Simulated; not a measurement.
Reactions of CH6BClOSi, SMILES `COB([SiH3])Cl`.

Program: an electronic-structure code. Geometries: PBE0-D4/def2-TZVP. ΔE: electronic, gas phase. CBS: MP2 limit from def2 TZ/QZ plus the TZ coupled-cluster correction, frozen cores. This one scheme is used for every species. DFT in def2-TZVPP. def2 core potentials past Kr. For Ge, Se, Sn outer-core shells are correlated without core-valence functions, which leaves a few kJ/mol of doubt a bond. Scalar relativity is left out up to krypton. Each species was taken in one conformer, which may not be the lowest.

```tsv
reaction	PBE0-D4 (kJ/mol)	r2SCAN-D4 (kJ/mol)	ωB97M-V (kJ/mol)	B2PLYP (kJ/mol)	CCSD(T)/CBS(def2) (kJ/mol)
`COB([SiH3])Cl` + `[NH2][SnH]([OH])[F]` → `[NH2][SnH]([F])[O][SiH3]` + `COBCl`	-102	-111	-119	-122	-118
`COB([SiH3])Cl` + `O[SiH2][S][GeH3]` → `[SiH3][SiH2][S][GeH3]` + `COB(O)Cl`	-53	-48	-44	-41	-42
`COB([SiH3])Cl` + `CBCO` → `CBB([SiH3])Cl` + `COCO`	183	186	192	191	189
`COB([SiH3])Cl` + CH₄ → `CB([SiH3])Cl` + CH₃OH	141	148	146	150	145
`COB([SiH3])Cl` + `O[SiH2][SeH]` → `O[SiH2][Se][SiH3]` + `COBCl`	-79	-79	-83	-81	-83
`COB([SiH3])Cl` + `C=C(O)SS` → `C=C([SiH3])SS` + `COB(O)Cl`	-182	-185	-198	-194	-199
`COB([SiH3])Cl` + `COB(C)O` → `COB(C)O[SiH3]` + `COBCl`	-89	-98	-104	-108	-103
`COB([SiH3])Cl` + `[OH][Zn][O][SiH3]` → `C[O][Zn][O][SiH3]` + `OB([SiH3])Cl`	14	14	15	15	17
`COB([SiH3])Cl` + `B1C[SiH2][SiH2]1` → `[SiH3]C1B[SiH2][SiH2]1` + `COBCl`	-26	-26	-35	-29	-33
`COB([SiH3])Cl` + `N[SiH3]` → `[SiH3]N[SiH3]` + `COBCl`	-60	-64	-72	-73	-70
```

Largest T1 diagnostic: 0.016, for `[OH][Zn][O][SiH3]`.

Wall-clock times of runs on species here (5 to 15 atoms): PBE0-D4/def2-TZVPP single point (26 runs), 0.25 to 17 s each on 2 to 4 threads, plus one NVIDIA H100 GPU for 2 of the runs; PBE0-D4/def2-TZVP vibrational analysis (14 runs), 1.7 s to 7.9 min each on 2 to 4 threads, plus one NVIDIA H100 GPU for one of the runs. They ran on various AMD EPYC, Arm Neoverse and Intel Xeon processors (where recorded). Some hosts and some GPUs were shared with other jobs. The program was a development build.
